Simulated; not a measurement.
Reactions of `[SiH3]BOC[SiH3]`.

Calculated with an electronic-structure code (gas phase, PBE0-D4/def2-TZVP geometries, no zero-point term in ΔE). CCSD(T)/CBS adds triple-zeta CCSD(T) − MP2 to the extrapolated MP2 energy (def2 sets, frozen cores). This one scheme is used for every species. Functionals use def2-TZVPP. For Ga outer-core shells are correlated without core-valence functions, which leaves a few kJ/mol of doubt a bond. Scalar relativity is left out up to krypton. Each species was taken in one conformer, which may not be the lowest.

| reaction | r2SCAN-D4 (kJ/mol) | CCSD(T)/CBS(def2) (kJ/mol) |
| --- | --- | --- |
| `[SiH3]BOC[SiH3]` + `OBF` → `OB(F)[SiH3]` + `COB[SiH3]` | -1 | 3 |
| `[SiH3]BOC[SiH3]` + `[CH2]1[AlH][SiH2]1` → `[SiH3][Al]1[CH2][SiH2]1` + `COB[SiH3]` | -45 | -41 |
| `[SiH3]BOC[SiH3]` + `[OH][GaH][F]` → `[F][GaH][O][SiH3]` + `BOC[SiH3]` | -122 | -129 |
| `[SiH3]BOC[SiH3]` + `C=N[SiH2]N` → `C=N[SiH2]N[SiH3]` + `COB[SiH3]` | -75 | -78 |

Largest T1 diagnostic: 0.015, for `[OH][GaH][F]`.

Wall times of runs on species here: PBE0-D4/def2-TZVP vibrational analysis (10 runs), 32 s to 4.2 min each. They ran on 2 to 4 threads of various AMD EPYC, Arm Neoverse and Intel Xeon processors (where recorded), plus one NVIDIA H100 GPU for one of the runs. Some shared hosts and GPUs; development build.
